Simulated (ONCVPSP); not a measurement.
Building the ONCV potential for Pb (Z = 82) (LDA (Perdew-Wang 92), fully relativistic).

- Element: Pb
- Generator: ONCVPSP 4.0.1
- Type: optimised norm-conserving Vanderbilt (ONCV)
- Functional: LDA (Perdew-Wang 92)
- Relativity: fully relativistic
- Frozen core: [Kr] 4d10 4f14
- Valence charge: 22
- Reference configuration: 5s2 5p6 5d10 6s1.75 6p2.25
- Partial waves: 5s+6s: rc 1.30 bohr, ncon 4, nbas 7, qcut 11.8 1/bohr, 2 projectors; 5p+6p: rc 1.50 bohr, ncon 3, nbas 7, qcut 9.9 1/bohr, 2 projectors; 5d: rc 1.45 bohr, ncon 3, nbas 7, qcut 8.5 1/bohr, 3 projectors, debl 3.7 Ha
- Local potential: polynomial inside 1.15 bohr (lpopt 3, dvloc0 3 Ha)
- Core correction: Teter function fitted to the true core (icmod 2), fcfact 0.4

Open shells are filled in proportion to 2j + 1.

All-electron outer shells of the reference configuration (LDA (PZ), scalar-relativistic, ld1.x):

```json
{"shell": "4d", "level (eV)": "-402.42", "outermost node (bohr)": "0.19", "outermost maximum (bohr)": "0.39"}
{"shell": "5s", "level (eV)": "-144.89", "outermost node (bohr)": "0.45", "outermost maximum (bohr)": "0.78"}
{"shell": "4f", "level (eV)": "-133.73", "outermost node (bohr)": "–", "outermost maximum (bohr)": "0.35"}
{"shell": "5p", "level (eV)": "-86.42", "outermost node (bohr)": "0.49", "outermost maximum (bohr)": "0.88"}
{"shell": "5d", "level (eV)": "-21.72", "outermost node (bohr)": "0.52", "outermost maximum (bohr)": "1.07"}
{"shell": "6s", "level (eV)": "-12.62", "outermost node (bohr)": "1.01", "outermost maximum (bohr)": "1.95"}
{"shell": "6p", "level (eV)": "-3.89", "outermost node (bohr)": "1.18", "outermost maximum (bohr)": "2.63"}
```

Task: Does this generation succeed?

Result: No. ONCVPSP 4.0.1 stopped with "ERROR pspot: first pseudo wave function has node, program will stop": the optimised pseudo-wave of the first projector has a node, so the radial equation cannot be inverted for a potential. It happened in the s channel.

Cost: the ONCVPSP run behind this lasted 0.2 s of wall time on one thread (processor not recorded).
